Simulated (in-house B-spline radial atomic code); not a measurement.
A calculation on the bohrium ion Bh⁸⁺: its settings, and results tabulated from the run. Computed with an all-electron radial atomic-structure program (B-spline basis): scalar-relativistic (X2C) M06-L, spin-polarised, spherical fractional occupations, Fermi nucleus of rms radius 5.97332 fm.

Command:
```bash
python run_scf.py task.json out
```
Settings (nuclear radius in fm, mass in u):
```
Z                107
configuration    [Rn] 5f13
hamiltonian      x2c
method           m06l
spin_polarised   True
nucleus          fermi
rms_radius       5.97332
atomic_mass      270.13337
speed_of_light   137.035999084
```

Output (hartree, bohr):
```
 radial grid: 67 intervals, B-splines of order 8, outer radius 22.069 bohr

 iter        energy (Eh)    residual
    1      -41545.039554    4.30e-01
    2      -41545.095324    1.36e-02
    3      -41545.097760    1.18e-02
    4      -41545.098154    4.89e-03
    5      -41545.098207    2.27e-03
    6      -41545.098218    1.76e-03
    7      -41545.098227    1.28e-03
    8      -41545.098237    1.75e-03
    9      -41545.098237    1.60e-03
   10      -41545.098244    3.09e-04
   11      -41545.098244    5.09e-04
   12      -41545.098244    3.93e-04
   13      -41545.098244    2.83e-04
   14      -41545.098244    2.57e-04
   15      -41545.098244    9.09e-06
   16      -41545.098244    5.88e-06
   17      -41545.098244    4.05e-06
   18      -41545.098244    2.74e-07

 total energy                    -41545.09824
 kinetic                           56582.6444
 electron-nucleus                -112207.2117
 Hartree                           14725.6673
 exchange-correlation               -646.1983

 orbital      occ     eigenvalue          <r>       <r^2>       <1/r>       r_max
 1s up      1.000     -6214.0005   0.00965743 0.000140112     204.051    0.004795
 1s down    1.000     -6214.0004   0.00965743 0.000140112     204.051    0.004795
 2s up      1.000     -1241.3618    0.0436044  0.00233439     50.4516      0.0372
 2s down    1.000     -1241.3613    0.0436043  0.00233438     50.4516      0.0372
 2p up      3.000      -976.9819    0.0429814  0.00229253     30.6894     0.03274
 2p down    3.000      -976.9813    0.0429813  0.00229252     30.6894     0.03274
 3s up      1.000      -332.1809     0.115546   0.0154706     17.1345      0.1078
 3s down    1.000      -332.1695     0.115544   0.0154701      17.135      0.1078
 3p up      3.000      -260.6179     0.122894   0.0176756     12.0162      0.1137
 3p down    3.000      -260.6054     0.122892    0.017675     12.0165      0.1136
 3d up      5.000      -207.0553     0.114498   0.0153226     10.4612     0.09458
 3d down    5.000      -207.0452     0.114495   0.0153219     10.4615     0.09458
 4s up      1.000       -95.6020     0.248483   0.0699105     7.08508      0.2393
 4s down    1.000       -95.5948     0.248492   0.0699141     7.08442      0.2393
 4p up      3.000       -72.1773     0.272934   0.0848046     5.38043      0.2615
 4p down    3.000       -72.1719     0.272932    0.084801     5.38022      0.2615
 4d up      5.000       -51.9516     0.284305    0.092995     4.69255       0.266
 4d down    5.000       -51.9450      0.28429   0.0929817     4.69254      0.2661
 5s up      1.000       -26.5698     0.499601    0.279084     3.14418      0.4819
 5s down    1.000       -26.5363     0.499372    0.278829     3.14631      0.4818
 5p up      3.000       -18.9255     0.566381    0.359788     2.48009      0.5414
 5p down    3.000       -18.8851     0.566098    0.359447     2.48173      0.5412
 4f up      7.000       -33.4014     0.272201   0.0856281     4.31053      0.2257
 4f down    7.000       -33.3902     0.272189   0.0856148     4.31051      0.2258
 5d up      5.000       -11.7884     0.646463    0.473171     2.07556      0.6011
 5d down    5.000       -11.7446     0.646305     0.47303      2.0765      0.6007
 6s up      1.000        -7.4802      1.03208     1.18445     1.37188      0.9713
 6s down    1.000        -7.4507      1.03422      1.1892     1.36737      0.9724
 6p up      3.000        -5.4043      1.23537      1.6945     1.06395       1.149
 6p down    3.000        -5.3881      1.23802     1.70149      1.0605        1.15
 5f up      7.000        -5.3883     0.798999    0.742788     1.62292      0.6807
 5f down    6.000        -5.3483     0.800399     0.74592     1.62104      0.6803
```

Run time, properties included: 1 s on 1 thread of Arm Neoverse V1 (shared host).

One-electron X2C: radii and densities carry no picture-change correction, so inner-shell <1/r> comes out high (for 1s by about 2 % at Z = 33, 5 % at 54, 10 % at 75, 30 % at 118) and <r> low.
